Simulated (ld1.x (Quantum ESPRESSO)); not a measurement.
Pseudopotential generation for Dy (Z = 66): PAW, BLYP, fully relativistic.

Input for ld1.x (Quantum ESPRESSO) 7.5:

```
&input
   title='Dy', zed=66., rel=2, dft='BLYP', iswitch=3,
   config='[Xe] 4f10 5d0 6s2 6p0', rel_dist='average',
   nld=7, rlderiv=3.60, eminld=-6.0, emaxld=5.0, deld=0.02
 /
 &inputp
   pseudotype=3, lpaw=.true., tm=.true., lloc=-2, rcloc=3.00,
   nlcc=.true., new_core_ps=.true., rcore=0.85,
   which_augfun='PSQ', rmatch_augfun=0.60,
   file_pseudopw='Dy.UPF', file_wfcaegen='ae.wfc', file_wfcncgen='nc.wfc', file_beta='beta', file_chi='chi', file_wfcusgen='us.wfc'
 /
8
5S  1  0   2.00   0.00  1.85  2.00  0.0
6S  2  0   2.00   0.00  1.85  2.00  0.0
5P  2  1   6.00   0.00  2.20  2.85  0.0
6P  3  1   0.00   0.00  2.20  2.85  0.0
5D  3  2   0.00   0.00  2.40  3.30  0.0
5D  3  2   0.00   1.30  2.40  3.30  0.0
4F  4  3  10.00   0.00  0.75  0.90  0.0
4F  4  3   0.00   5.20  0.75  0.90  0.0
 &test
   configts(1)='4f10 5s2 5p6 5d0 6s2 6p0'
 /
```

Command:

```bash
ld1.x < Dy.in > Dy.out
```

The program printed (shortened: banner, matrices, multipoles, cross overlaps and the repeated all-electron block are left out):

```
[... start of the log left out ...]
     Speed at rcutus      0.211 a.u.,  v/c =  0.001542,  (v/c)^2 =  0.00000238

     Wfc 5D LC norm =  0.99995317 SC norm =  0.00004676 missing  0.00000007
     Speed at rcutus      0.356 a.u.,  v/c =  0.002596,  (v/c)^2 =  0.00000674

     Wfc 5D LC norm =  0.99995803 SC norm =  0.00003932 missing  0.00000266
     Speed at rcutus      0.359 a.u.,  v/c =  0.002621,  (v/c)^2 =  0.00000687

     Wfc 4F LC norm =  0.99943050 SC norm =  0.00056950 missing  0.00000000
     Speed at rcutus      3.333 a.u.,  v/c =  0.024323,  (v/c)^2 =  0.00059163

     Wfc 4F LC norm =  0.99944581 SC norm =  0.00055412 missing  0.00000007
     Speed at rcutus      3.341 a.u.,  v/c =  0.024380,  (v/c)^2 =  0.00059438
      Wfc-us  5S rcutus= 1.984  Estimated cut-off energy=    13.77 Ry
      Wfc-us  6S rcutus= 1.984  Estimated cut-off energy=    27.29 Ry
      Wfc-us  5P rcutus= 2.816  Estimated cut-off energy=    11.08 Ry
      Wfc-us  5P rcutus= 2.816  Estimated cut-off energy=    10.93 Ry
      Wfc-us  6P rcutus= 2.816  Estimated cut-off energy=    20.82 Ry
      Wfc-us  6P rcutus= 2.816  Estimated cut-off energy=    20.51 Ry
      Wfc-us  5D rcutus= 3.272  Estimated cut-off energy=    10.62 Ry
      Wfc-us  5D rcutus= 3.272  Estimated cut-off energy=    10.59 Ry
      Wfc-us  5D rcutus= 3.272  Estimated cut-off energy=    20.24 Ry
      Wfc-us  5D rcutus= 3.272  Estimated cut-off energy=    20.12 Ry
      Wfc-us  4F rcutus= 0.892  Estimated cut-off energy=   196.52 Ry
      Wfc-us  4F rcutus= 0.892  Estimated cut-off energy=   196.36 Ry
      Wfc-us  4F rcutus= 0.892  Estimated cut-off energy=   265.39 Ry
      Wfc-us  4F rcutus= 0.892  Estimated cut-off energy=   261.16 Ry

     Required augmentation: PSQ   radius:    0.600000

 %%%%%%%%%%%%%%%%%%%%%%%%%%%%%%%%%%%%%%%%%%%%%%%%%%%%%%%%%%%%%%%%%%%%%%%%%%%%%%
     Error in routine find_q (1):
     too many iterations
 %%%%%%%%%%%%%%%%%%%%%%%%%%%%%%%%%%%%%%%%%%%%%%%%%%%%%%%%%%%%%%%%%%%%%%%%%%%%%%

     stopping ...
```

The run stopped because no Bessel wave vectors were found for the pseudised augmentation function at its matching radius.

The run took about 0.26 s on one core of a shared server CPU.
